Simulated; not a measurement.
Reactions of `BCBC`.

Isolated molecules relaxed with PBE0-D4/def2-TZVP; ΔE leaves out vibrations. CCSD(T)/CBS is the MP2 limit (def2-TZVPP, def2-QZVPP) plus CCSD(T) − MP2 in def2-TZVPP, frozen cores. This one scheme is used for every species. Elements past krypton have def2 core potentials. For Br, Cd, Ga, I outer-core shells are correlated without core-valence functions, which leaves a few kJ/mol of doubt a bond. Scalar relativity is left out up to krypton. Each species was taken in one conformer, which may not be the lowest. Close contacts that the SMILES don't draw, and that count in the energies: Cl···B 2.39 Å in `CBC(F)Cl`; I···B 2.50 Å in `BCI`.

Order these by ΔE at CCSD(T)/CBS, lowest first. (Best estimate.)
A. `BCBC` + CH₃OH → `CBOC` + `BC`
B. `BCBC` + HCl → `BCBCl` + CH₄
C. `BCBC` + `O[SiH2]C(F)Cl` → `CBC(F)Cl` + `BC[SiH2]O`
D. `BCBC` + `COCI` → `BCI` + `CBCOC`
E. `BCBC` + `[GaH3]` → `C[BH][GaH2]` + `BC`
F. `BCBC` + `C=N[SiH]([SiH3])Cl` → `CB[SiH]([SiH3])Cl` + `BCN=C`
G. `BCBC` + HBr → `BBr` + `CBC`
H. `BCBC` + `C[CH2][Cd][CH2]C` → `BCBCC` + `C[CH2][Cd][CH3]`

A (-132.0 kJ/mol), B (-99.2 kJ/mol), G (-71.3 kJ/mol), C (-21.5 kJ/mol), H (-10.3 kJ/mol), D (+1.9 kJ/mol), E (+32.1 kJ/mol), F (+140.5 kJ/mol).

Largest T1 diagnostic: 0.013, for `C=N[SiH]([SiH3])Cl`.

Wall times of runs on species here: PBE0-D4/def2-TZVP vibrational analysis (18 runs), 1.5 s to 3.3 min each. They ran on 2 to 4 threads of various AMD EPYC and Arm Neoverse processors (where recorded), plus one NVIDIA H100 GPU for one of the runs. Some shared hosts and GPUs; development build.
